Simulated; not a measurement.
Cu(CNMe)Cl (C2H3ClCuN), relaxed as a singlet with RKS B3LYP-D4/def2-SVP, starting from the GFN2-xTB geometry. Force threshold 0.02 eV/Å.

Another isomer (singlet) lies 0.55 eV lower at PBE0-D4/def2-TZVP; other spin states weren't run for this one.

Start:

```xyz
8

C     0.538   -0.294    0.596
C    -1.061    0.580   -1.187
Cl    2.927   -1.598    3.280
Cu    1.653   -0.905    1.849
N    -0.195    0.107   -0.212
H    -0.579    1.389   -1.738
H    -1.971    0.952   -0.714
H    -1.312   -0.230   -1.874
```

```json
{"step": "1", "energy (eV)": "-60766.5403", "largest force component (eV/Å)": "1.174", "SCF passes": "27"}
{"step": "2", "energy (eV)": "-60766.6119", "largest force component (eV/Å)": "0.507", "SCF passes": "36"}
{"step": "3", "energy (eV)": "-60766.6197", "largest force component (eV/Å)": "0.187", "SCF passes": "35"}
{"step": "4 (rejected)", "energy (eV)": "-60766.6187", "largest force component (eV/Å)": "0.777", "SCF passes": "36"}
{"step": "5", "energy (eV)": "-60766.6209", "largest force component (eV/Å)": "0.044", "SCF passes": "36"}
{"step": "6", "energy (eV)": "-60766.6210", "largest force component (eV/Å)": "0.007", "SCF passes": "27"}
```

Force components are those of the run's own axes.

End:

Cartesian coordinates in Å:
```
C 0.536 -0.293 0.600
C -1.080 0.590 -1.210
Cl 3.002 -1.640 3.362
Cu 1.682 -0.919 1.884
N -0.195 0.107 -0.218
H -0.603 1.408 -1.771
H -2.001 0.967 -0.739
H -1.340 -0.220 -1.908
```

By distances, no bond broke or formed. The bond that changes most is Cl3–Cu4, from 2.04 to 2.11 Å (atoms count from 1).

No frequencies were taken in this run, so the end may be a saddle point.

Hardware: 2 threads of Arm Neoverse V1 on a shared host. Wall time 24 s.
